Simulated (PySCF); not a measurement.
Computed structure and properties of [Nd(C6H6)Cl2]+

System: [Nd(C6H6)Cl2]+ (singlet in the valence; each metal's 4f electrons, 3 of them, lie in its core potential, out of spins and levels); start: template (C2v). Method: PySCF 2.14.0, RKS PBE0, Nd lcecp-1-SVP with ECP49, C def2-SVP, H def2-SVP, Cl def2-SVP; non-relativistic Hamiltonian with scalar-relativistic core potentials where named; density fitting; no spin-orbit coupling.

Input of the relaxation:

```python
mol = gto.M(atom='''
Nd     0.00000     0.00000    -0.17184
C      1.22110     0.70500     2.06306
C      0.00000     1.41000     2.06306
C     -1.22110     0.70500     2.06306
C     -1.22110    -0.70500     2.06306
C     -0.00000    -1.41000     2.06306
C      1.22110    -0.70500     2.06306
H      2.16510     1.25000     2.11306
H      0.00000     2.50000     2.11306
H     -2.16510     1.25000     2.11306
H     -2.16510    -1.25000     2.11306
H     -0.00000    -2.50000     2.11306
H      2.16510    -1.25000     2.11306
Cl     1.99900    -0.00000    -1.95794
Cl    -1.99900     0.00000    -1.95794''',
    basis={'Nd': 'lcecp-1-SVP', 'C': 'def2-SVP', 'H': 'def2-SVP', 'Cl': 'def2-SVP'},
    ecp={'Nd': 'lcecp-1-SVP'},
    charge=1, spin=0)
mf = dft.RKS(mol, xc='PBE0')
mf.grids.atom_grid = (50, 194)  # f atoms: unpruned, at least (60, 302)
mf = mf.density_fit()  # fitting sets: Nd AutoAux, C def2-universal-JKFIT, H def2-universal-JKFIT, Cl def2-universal-JKFIT
mf.conv_tol = 1e-08; mf.max_cycle = 55
mf.kernel(dm0)  # dm0: converged density of the start geometry
# quasi-Newton relaxation in Cartesian coordinates to a largest gradient under 0.00045 Eh/bohr, steps kept in the point group
```

Run from Python with OMP_NUM_THREADS=4; the lines above give its settings. Where DIIS fails, smearing, a level shift and second-order steps follow.
It took 3 min on 4 threads of AMD EPYC 7R43 64-Core Processor (Zen 3), on a shared host, from the converged density of the start.

Course of the relaxation:

| step | energy above end (eV) | largest force component within the symmetry (eV/Å) |
| --- | --- | --- |
| 0 | 1.3402 | 7.233 |
| 1 | 0.7615 | 5.310 |
| 2 | 0.2399 | 1.000 |
| 3 | 0.1222 | 0.772 |
| 4 | 0.0131 | 0.303 |
| 5 | 0.0027 | 0.117 |
| 6 | 0.0006 | 0.024 |
| 7 | 0.0000 | 0.016 |
| 8 | 0.0000 | 0.018 |

Relaxed geometry (C2v):

```xyz
15

Nd    0.0000    0.0000   -0.5470
C     1.2185    0.7012    2.0837
C     0.0000    1.4008    2.0748
C    -1.2185    0.7012    2.0837
C    -1.2185   -0.7012    2.0837
C     0.0000   -1.4008    2.0748
C     1.2185   -0.7012    2.0837
H     2.1655    1.2475    2.0992
H     0.0000    2.4949    2.0938
H    -2.1655    1.2475    2.0992
H    -2.1655   -1.2475    2.0992
H     0.0000   -2.4949    2.0938
H     2.1655   -1.2475    2.0992
Cl    2.1638    0.0000   -1.7766
Cl   -2.1638    0.0000   -1.7766
```

```tsv
contact	Å
Nd1–C3 (C6H6)	2.973
Nd1–Cl14 (Cl)	2.489
Nd1–Cl15 (Cl)	2.489
```

On the finer grid (75, 302):

```yaml
HOMO: -12.48 eV
LUMO: -7.10 eV
Dipole_about_the_centre_of_mass: 8.20 D
Set_of_Mulliken_populations_of_Nd1_outside_the_core_potential: s 2.21, p 6.27, d 1.41, f 0.06
D3_BJ_dispersion_energy_not_in_the_energies: -0.460 eV
```

| atom | Mulliken (e) | Löwdin (e) | spin (e) |
| --- | --- | --- | --- |
| Nd1 | 1.05 | 0.25 | 0.00 |
| C2 | -0.03 | 0.03 | 0.00 |
| C3 | -0.09 | 0.01 | 0.00 |
| C4 | -0.03 | 0.03 | 0.00 |
| C5 | -0.03 | 0.03 | 0.00 |
| C6 | -0.09 | 0.01 | 0.00 |
| C7 | -0.03 | 0.03 | 0.00 |
| H8 | 0.12 | 0.08 | 0.00 |
| H9 | 0.12 | 0.08 | 0.00 |
| H10 | 0.12 | 0.08 | 0.00 |
| H11 | 0.12 | 0.08 | 0.00 |
| H12 | 0.12 | 0.08 | 0.00 |
| H13 | 0.12 | 0.08 | 0.00 |
| Cl14 | -0.23 | 0.06 | 0.00 |
| Cl15 | -0.23 | 0.06 | 0.00 |

The 4f levels lie in the core potential and are missing. Their spin isn't counted.

On the grid (50, 194), as all that follows. Harmonic modes: 1 unstable but soft, so probably a saddle point, though modes this soft are near the noise (counted below −25 cm⁻¹); lowest -33 cm⁻¹ (negative: unstable), highest 3237 cm⁻¹, zero-point energy 2.843 eV.

Taking off one C6H6 (charge 0, singlet; the rest: singlet) in vacuum, both parts rigid, costs 2.06 eV; the small basis without counterpoise inflates it.

Rigid scan of C6H6 along the line from its metal:

distance to the ring centre (Å), energy (eV) and a bar:
```
     2.34      0.339 #######
     2.44      0.134 ###
     2.54      0.030 #
     2.64      0.000 
     2.74      0.024 #
     2.84      0.084 ##
     3.04      0.270 ######
     3.34      0.601 #############
     3.74      1.002 ######################
     4.24      1.363 ##############################
```

Taking off one Cl (charge -1, singlet; the rest: singlet) in vacuum, both parts rigid, costs 12.77 eV; the small basis without counterpoise inflates it. Most of it is the attraction of opposite charges; other ways to part are cheaper, and one spin state was tried for the rest.

Rigid scan of Cl along the line from its metal:

(distance to Cl14 (Å), energy (eV)): (2.19, 0.893), (2.29, 0.348), (2.39, 0.077), (2.49, 0.000), (2.59, 0.060), (2.69, 0.215), (2.89, 0.691), (3.19, 1.570), (3.59, 2.722), (4.09, 3.906)

One start shape was tried, so this needn't be the lowest isomer.

An lcecp potential fixes the number of 4f electrons, so in runs with it no electron can move into or out of that shell.
